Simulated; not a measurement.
The same ligand exchange along the group Sc, Y.

Gas-phase electronic energies from the program, PBE0-D4/def2-TZVP geometries. CCSD(T)/CBS adds triple-zeta CCSD(T) − MP2 to the extrapolated MP2 energy (def2 sets, frozen cores). This one scheme is used for every species. DFT in def2-TZVPP. def2 core potentials past Kr. For Sc, Y outer-core shells are correlated without core-valence functions, which leaves a few kJ/mol of doubt a bond. Scalar relativity is left out up to krypton. One conformer a species, not always the lowest.

```
                                                  reaction  RPA@PBE/def2-TZVPP (kcal/mol)  r2SCAN-D4 (kcal/mol)  CCSD(T)/CBS(def2) (kcal/mol)
`C[O][Sc]([OH])[OH]` + NH₃ → `[NH2][Sc]([OH])[OH]` + CH₃OH                           17.1                  18.2                          18.2
  `C[O][Y]([OH])[OH]` + NH₃ → `[NH2][Y]([OH])[OH]` + CH₃OH                           18.5                  19.3                          19.0
```

Largest T1 diagnostic: 0.016, for `C[O][Sc]([OH])[OH]`.

Wall times of runs on species here (4 to 10 atoms): PBE0-D4/def2-TZVPP single point (6 runs), 0.46 to 3.2 s each; CCSD(T)/def2-TZVPP single point (6 runs), 1.6 s to 4.7 min each. They ran on 2 to 4 threads of various AMD EPYC and Arm Neoverse processors (where recorded). Some hosts were shared, and the program was a development build.
